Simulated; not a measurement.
Calculated with an electronic-structure code (gas phase, PBE0-D4/def2-TZVP geometries, no zero-point term in ΔE). CCSD(T)/CBS is the MP2 limit (def2-TZVPP, def2-QZVPP) plus CCSD(T) − MP2 in def2-TZVPP, frozen cores. DFT in def2-TZVPP. For Se outer-core shells are correlated without core-valence functions, which leaves a few kJ/mol of doubt a bond. Scalar relativity is left out up to krypton. Each species was taken in one conformer, which may not be the lowest.

Reaction (isomerisation): `NC1O[SiH2][Se]1` → `N=C(O)[SiH2][SeH]`

`NC1O[SiH2][Se]1`:

```xyz
10

N     1.117   -0.463    1.406
C    -0.080   -0.052    0.808
O    -0.460   -0.765   -0.380
Si   -0.690    0.455   -1.485
Se    0.045    1.848    0.133
H     1.033   -1.380    1.827
H     1.895   -0.443    0.760
H    -0.895   -0.112    1.530
H     0.144    0.306   -2.704
H    -2.108    0.606   -1.896
```

`N=C(O)[SiH2][SeH]`:

Cartesian coordinates in Å:
```
N -0.941 -0.480 1.362
C 0.113 -0.082 0.789
O 1.392 -0.326 1.152
Si -0.062 0.931 -0.806
Se 0.226 -0.413 -2.618
H -0.765 -1.053 2.192
H 1.408 -0.895 1.934
H -1.400 1.557 -0.790
H 1.023 1.938 -0.899
H -0.994 -1.176 -2.316
```

CCSD(T)/CBS gives +0.89 eV.

Another level gave +0.88 eV. Which?
A. MP2/def2-TZVPP
B. PBE0-D4/def2-TZVPP
C. PBE/def2-TZVPP
D. r2SCAN/def2-TZVPP

B. PBE0-D4 0.88, MP2/def2-TZVPP 0.98, PBE 0.74, r2SCAN 0.82 eV.

Largest T1 diagnostic among the species: 0.012.

The D4 term adds +0.04 eV with B3LYP and +0.02 eV with PBE0; it sums over pairs of atoms, weighted by their polarisabilities, and B3LYP, whose exchange is more repulsive, gets the larger term. In def2-TZVPP, CCSD(T) changes the Hartree–Fock value by +0.13 eV (the triples alone add −0.00 eV) and MP2 changes it by +0.27 eV.

B3LYP here is the variant with VWN-RPA as its local correlation; programs differ in this.

CCSD(T)/CBS has its own doubt, a few kJ/mol and more with outer-core shells, so smaller differences from it don't rank the levels.

Wall times of runs on species here (10 atoms): PBE0-D4/def2-TZVPP single point (2 runs), 3.3 to 4.3 s each; MP2/def2-QZVPP single point (2 runs), 25 to 34 s each; PBE0-D4/def2-TZVP relaxation (2 runs), 36 to 83 s each; CCSD(T)/def2-TZVPP single point (2 runs), 3.6 to 4.8 min each. They ran on 4 threads of Arm Neoverse V1 or Arm Neoverse V2. The hosts were shared, and the program was a development build.
